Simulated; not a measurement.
`N=[C]1[AlH][CH]1F` + H₂ → `N=[C]1[CH2][AlH]1` + H–F at 600 K and 1 bar (hydrogenolysis of a C–F bond).

Isolated molecules relaxed with PBE0-D4/def2-TZVP; ΔE leaves out vibrations. CCSD(T)/CBS adds triple-zeta CCSD(T) − MP2 to the extrapolated MP2 energy (def2 sets, frozen cores). This one scheme is used for every species. One conformer a species, not always the lowest.

```
            species  CCSD(T)/CBS energy (Eh)  H − E (kJ/mol)  S (J/(mol·K))
`N=[C]1[AlH][CH]1F`               -474.29644           168.4          393.5
                 H₂                 -1.17544            43.9          150.8
`N=[C]1[CH2][AlH]1`               -375.12190           181.9          367.1
                H–F               -100.39570            42.3          194.0
```

H − E and S are ideal-gas, rigid-rotor, harmonic terms from PBE0-D4/def2-TZVP, for one conformer and one mirror image of each species. For small species the MP2-based limit differs from directly extrapolated CCSD(T) by up to some mEh (0.8 for H₂); such offsets cancel only in part. 1 Eh = 2625.50 kJ/mol, R = 8.31446 J/(mol·K).

Problem. By hand: ΔE, ΔH, ΔS and ΔG.

Solution. ΔE = (-375.12190) + (-100.39570) − (-474.29644) − (-1.17544) = -0.04572 Eh = -120.0 kJ/mol. Δ(H − E) = 181.9 + 42.3 − 168.4 − 43.9 = 11.9, so ΔH = -108.1 kJ/mol. ΔS = 367.1 + 194.0 − 393.5 − 150.8 = 16.8 J/(mol·K). ΔG = -108.1 − 600 × (16.8)/1000 = -118.2 kJ/mol.

Problem. By hand: the equilibrium constant, and the temperature at which ΔG would vanish if ΔH and ΔS stayed fixed.

Solution. log₁₀ K = −ΔG/(RT ln 10) = 10.3. ΔH and −TΔS have one sign here, so there is no such temperature.

ΔH outweighs TΔS. A doubt of 5 kJ/mol in ΔE shifts log₁₀ K by 0.4 here. Other conformers and mirror images would add mixing entropy, several J/(mol·K) or more a flexible species. These are equilibria of isolated gas molecules and say nothing of rates. Largest T1 diagnostic: 0.016 (customary marks: 0.02 for closed shells, 0.045 for open ones).

Wall times of runs on species here (2 to 8 atoms): PBE0-D4/def2-TZVP relaxation (4 runs), 0.15 to 63 s each; PBE0-D4/def2-TZVP vibrational analysis (4 runs), 0.15 s to 2.7 min each. They ran on 2 threads of Arm Neoverse V1 or Intel Xeon Platinum 8375C (where recorded). Some hosts were shared, so the times are rough. The program was a development build.
